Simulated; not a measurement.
Consider the formal exchange of groups at a Ge–C bond: `F[CH](F)[GeH3]` + `COCBF` → `FB[CH2][GeH3]` + `COC(F)F`.

Program: an electronic-structure code. Geometries: PBE0-D4/def2-TZVP. ΔE: electronic, gas phase. CBS: MP2 limit from def2 TZ/QZ plus the TZ coupled-cluster correction, frozen cores. Functionals use def2-TZVPP. For Ge outer-core shells are correlated without core-valence functions, which leaves a few kJ/mol of doubt a bond. Scalar relativity is left out up to krypton. One conformer a species, not always the lowest.

`F[CH](F)[GeH3]`:

Z-matrix (Å, degrees):
```
C
F 1 1.362
Ge 1 1.997 2 110.1
F 1 1.362 2 107.4 3 119.9
H 1 1.096 2 107.5 3 -124.7
H 3 1.534 1 108.2 2 179.5
H 3 1.534 1 108.2 2 -61.1
H 3 1.532 1 108.1 2 59.2
```

`COCBF`:

```xyz
11

C     0.553    0.267    1.436
O     0.710   -0.746    0.482
C     0.357   -0.313   -0.813
B    -1.182   -0.165   -1.072
F    -1.575    0.245   -2.269
H     1.212    1.122    1.224
H    -0.482    0.633    1.479
H     0.817   -0.151    2.408
H     0.895    0.612   -1.087
H     0.730   -1.073   -1.514
H    -2.034   -0.432   -0.273
```

`FB[CH2][GeH3]`:

Z-matrix (Å, degrees):
```
C
B 1 1.539
Ge 1 1.979 2 108.7
H 1 1.092 2 112.6 3 115.9
H 1 1.092 2 113.6 3 -117.9
F 2 1.330 1 119.9 3 92.8
H 2 1.201 1 123.7 3 -84.4
H 3 1.536 1 110.0 2 -61.7
H 3 1.537 1 110.2 2 58.8
H 3 1.537 1 108.5 2 178.4
```

`COC(F)F`:

Z-matrix (Å, degrees):
```
C
O 1 1.417
H 1 1.093 2 111.2
H 1 1.096 2 110.9 3 122.1
H 1 1.088 2 106.4 3 -119.3
C 2 1.349 1 113.9 3 -66.8
F 6 1.336 2 107.6 1 -172.4
F 6 1.360 2 111.2 1 70.3
H 6 1.099 2 113.6 1 -50.8
```

| species | r2SCAN-D4 energy (Eh) |
| --- | --- |
| `F[CH](F)[GeH3]` | -2317.16798 |
| `COCBF` | -279.73471 |
| `FB[CH2][GeH3]` | -2243.43754 |
| `COC(F)F` | -353.51412 |

Problem. Work out ΔE.

Solution. ΔE = (-2243.43754) + (-353.51412) − (-2317.16798) − (-279.73471) = -0.04897 Eh = -128.6 kJ/mol. CCSD(T)/CBS gives -127.6 kJ/mol.

Largest T1 diagnostic among the species: 0.012.

From PBE to PBE0 (25 % exact exchange), in def2-TZVPP and without D4, ΔE moves by −9.0 kJ/mol.

Wall-clock times of runs on species here (8 to 11 atoms): PBE0-D4/def2-TZVPP single point (4 runs), 2.2 to 3.8 s each on 2 to 4 threads; r2SCAN-D4/def2-TZVPP single point (4 runs), 3.5 to 6 s each on 2 to 4 threads; CCSD(T)/def2-TZVPP single point (4 runs), 2.6 s to 2.5 min each on 2 to 4 threads, plus one NVIDIA H100 GPU for one of the runs; PBE0-D4/def2-TZVP vibrational analysis (3 runs), 47 s to 2.4 min each on 2 to 4 threads, plus one NVIDIA H100 GPU for one of the runs. They ran on various AMD EPYC and Arm Neoverse processors. The hosts and some GPUs were shared, and the program was a development build.
